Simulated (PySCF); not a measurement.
Method: ωB97X-D3(BJ)/def2-SVP // B3LYP-D3(BJ)/def2-SVP run with PySCF 2.14.0. Isolated molecules, 0 K electronic values unless said otherwise. Delta-SCF ions had no search for a lower state. 

Reference species: C10H16 with the pieces (SMILES) C1C2CC3CC1CC(C2)C3 (neutral, multiplicity 1).

- vertical ionisation energy (Delta-SCF): 10.04 eV
- LUMO: 3.26 eV

Changed species: C4H16Si6 with the pieces (SMILES) [SiH2]1C2[SiH2]C3[SiH2]C1[SiH2]C([SiH2]2)[SiH2]3.

### Question
What does the change do to the vertical ionisation energy (Delta-SCF) and LUMO?

### Answer
the vertical ionisation energy (Delta-SCF) rises by 0.30 eV, to 10.34 eV; the LUMO falls by 1.17 eV, to 2.09 eV.
